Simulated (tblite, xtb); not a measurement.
C8H9, charge +1, singlet, at a GFN2-xTB geometry (a state made from the parent by changing its charge). Base run: GFN1-xTB run with xtb.

The xtb input:
```
$ xtb mol.xyz --gfn 1 --chrg 1 --json

# file mol.xyz
17

C     -2.84464279     0.04649701     0.04060644
C     -1.48483725     0.02225562     0.02242319
C     -0.76721335    -1.12416684    -0.46941049
C      0.59476820    -1.13705917    -0.48473511
C      1.33864793    -0.02942992    -0.01831570
C      2.80491693    -0.04042694    -0.03932069
C      0.64740215     1.10710817     0.46627047
C     -0.71265377     1.14338300     0.49109166
H     -3.42911114    -0.79014362    -0.31122033
H     -3.38924429     0.90372228     0.40659655
H     -1.33265729    -1.97290228    -0.82446482
H      1.12585374    -2.00167110    -0.85463579
H      3.21163936    -1.01549099    -0.29212431
H      3.20888197     0.29839456     0.91641367
H      3.16210023     0.68717761    -0.77495889
H      1.22144110     1.95096191     0.82007961
H     -1.23723184     2.01098602     0.86265594
```

Programs used: tblite, xtb; a row that names a program was run with it.

The base run was repeated with changes; each row names its change, and settings that it needs were set with it.

```csv
change,ΔE vs base (kcal/mol),HOMO-LUMO gap (eV),G_solv (kcal/mol),SCF cycles
base,0.000,2.12,-,10
alpb = dmf,-45.67,2.13,-45.74,11
acc = 0.1,0.000,2.12,-,12
"program = tblite; method = gfn1; option = (--etemp, 2000)",-0.043,-,-,-
alpb = dmso,-46.95,2.12,-47.06,11
acc = 30,0.000,2.12,-,8
program = tblite; method = gfn1; option = --grad,0.000,-,-,-
gbsa = acetonitrile,-48.71,2.13,-48.79,11
gbsa = thf,-46.65,2.13,-46.72,11
etemp = 3000,-0.541,2.14,-,10
```

ALPB and GBSA are two models with their own fitted parameters for each solvent, which aren't always the measured dielectric constant.
